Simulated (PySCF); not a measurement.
These 2 structures share the formula C2H12O2SSi3. The calculation used PySCF, PBE0-D3(BJ)/def2-SVP geometry optimisation, gas phase. One conformer each; no zero-point energy, no entropy. No frequencies were run at this level. Point groups hold within 0.08 Å.

Question: Order them by energy at this level, lowest first, and give relative energies in kcal/mol.
A. `[CH3:1][O:2][Si@@H:3]([SiH2:4][O:5][SiH3:6])[S:7][CH3:8]` with C1–O2–Si3–Si4 -178°, O2–Si3–Si4–O5 170°, Si3–Si4–O5–Si6 -164°, O2–Si3–S7–C8 161°
B. `CS(=O)(=O)C([SiH3])([SiH3])[SiH3]`

Answer: A (0.0), B (112.9).

As drawn, the lower has an Si–O bond and an Si–Si bond, which the higher lacks; the higher has an Si–C bond and an S=O bond, which the lower lacks.

```json
{"SMILES": "CO[Si@@H]([SiH2]O[SiH3])SC", "E (Eh)": "-1499.34577", "E rel (kcal/mol)": "0.0", "dipole (D)": "1.25", "point group": "C1", "A, B, C (MHz)": "1560, 538.0, 424.2"}
{"SMILES": "CS(=O)(=O)C([SiH3])([SiH3])[SiH3]", "E (Eh)": "-1499.16584", "E rel (kcal/mol)": "112.9", "dipole (D)": "3.62", "point group": "C1", "A, B, C (MHz)": "1158, 912.8, 902.6"}
```

How do the relative energies change in single points at PBE0/pcSseg-1 (no added dispersion term) on the same geometries?

```
                           SMILES  PBE0-D3(BJ)/def2-SVP (kcal/mol)  PBE0/pcSseg-1 (kcal/mol)  shift
       CO[Si@@H]([SiH2]O[SiH3])SC                              0.0                       0.0    0.0
CS(=O)(=O)C([SiH3])([SiH3])[SiH3]                            112.9                     117.1   +4.2
```

Each column counts from its own lowest isomer. The order is unchanged; the largest shift is 4.2 kcal/mol.

Wall times with 20 atoms in the input: PBE0/pcSseg-1 NMR shielding (2 runs), 47 to 93 s each; PBE0-D3(BJ)/def2-SVP geometry optimisation (2 runs), 7.5 to 9.6 min each. They ran on one thread of Arm Neoverse N1 (where recorded). The times give a sense of scale, and aren't a controlled comparison. Some hosts were shared, so the times are rough.
